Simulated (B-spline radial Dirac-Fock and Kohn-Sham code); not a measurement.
These are calculated numbers from a radial finite-basis atomic code; the model is multi-electron Dirac-Fock with separately optimised hole states, Breit and Lamb-shift corrections added in first order. Correlation energy is missing from these numbers.

Question: An atom or ion in its tabulated ground configuration has these computed binding energies (the last is its least bound level). Which is it?

```
level  binding energy (eV)
   3s                665.7
3p1/2                575.0
3p3/2                559.0
3d3/2                401.3
3d5/2                398.5
   4s                223.9
   4p                197.7
```

Answer: Nb¹⁰⁺: Z = 41 with 31 electrons, [Ar] 3d10 4s2 4p1.

Question: An atom or ion in its tabulated ground configuration has these computed binding energies (the last is its least bound level). Which is it?

```
level  binding energy (eV)
   1s              11149.7
2p1/2               1294.7
2p3/2               1263.5
3p1/2                173.3
3p3/2                169.0
3d5/2                72.58
   4s                44.60
```

Answer: Ge³⁺: Z = 32 with 29 electrons, [Ar] 3d10 4s1. The hydrogen-like estimate √(E/Ry) = 28.6 for the K level lies 3.4 below Z; the outermost level, at 44.60 eV, points to the charge.

Question: An atom or ion in its tabulated ground configuration has these computed binding energies (the last is its least bound level). Which is it?

```
level  binding energy (eV)
   L1              23607.6
   L2              22761.3
   M3               5061.5
   M4               4462.9
   N1               2043.3
   N2               1868.9
 O4,5                537.4
```

Answer: Pu²¹⁺: Z = 94 with 73 electrons, [Xe] 4f14 5d5.

Question: An atom or ion in its tabulated ground configuration has these computed binding energies (the last is its least bound level). Which is it?

```csv
level,binding energy (eV)
1s,93161.2
2s,17000.2
4s,1060.5
4p3/2,786.4
4d5/2,539.2
4f7/2,242.9
6s,69.05
```

Answer: Po⁵⁺: Z = 84 with 79 electrons, [Xe] 4f14 5d10 6s1. The hydrogen-like estimate √(E/Ry) = 82.7 for the K level lies 1.3 below Z (screening lowers it, relativity raises it); the outermost level, at 69.05 eV, points to the charge.
